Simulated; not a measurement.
`NC[CH2][ZnH]` + `CNC` → `C[N](C)[ZnH]` + `CCN`  (ligand exchange at a Zn–C bond)

Isolated molecules relaxed with PBE0-D4/def2-TZVP; ΔE leaves out vibrations. CCSD(T)/CBS is the MP2 limit (def2-TZVPP, def2-QZVPP) plus CCSD(T) − MP2 in def2-TZVPP, frozen cores. Functionals use def2-TZVPP. B3LYP here is the variant with VWN-RPA as its local correlation; programs differ in this. HSE06 is defined as in plane-wave codes. Scalar relativity is left out up to krypton. One conformer a species, not always the lowest. Close contacts that the SMILES don't draw, and that count in the energies: Zn···N 2.48 Å in `NC[CH2][ZnH]`.

(1) Is it downhill or uphill in electronic energy at CCSD(T)/CBS, and by how much? (Best estimate.)

(2) What do these levels give: r2SCAN0-D4, B3LYP, HSE06, BHLYP, HF/def2-QZVPP, MP2/CBS(def2)? (An estimate is asked.)

Largest T1 diagnostic among the species: 0.015.

## Answers

(1) The calculation gave: Downhill: ΔE = -5.4 kcal/mol.

(2) The program gave: r2SCAN0-D4 -4.8, B3LYP -6.6, HSE06 -4.6, BHLYP -5.9, HF/def2-QZVPP -6.5, MP2/CBS(def2) -6.1 kcal/mol.

From PBE to PBE0 (25 % exact exchange), in def2-TZVPP and without D4, ΔE moves by +0.8 kcal/mol. Leaving LDA and LC-ωPBE aside and taking each functional with its dispersion term where it has one, the values, not all of them listed here, spread over 3.0 kcal/mol, from BLYP-D4 to ωB97M-V. LDA lies +0.7 kcal/mol from PBE without D4.

Wall times of runs on species here (10 to 11 atoms): BLYP-D4/def2-TZVPP single point (4 runs), 0.95 to 2.7 s each; PBE0-D4/def2-TZVP vibrational analysis (4 runs), 47 s to 2.6 min each. They ran on 2 to 4 threads of Arm Neoverse V2 or virtual AMD Turin (where recorded). Some hosts were shared, and the program was a development build.
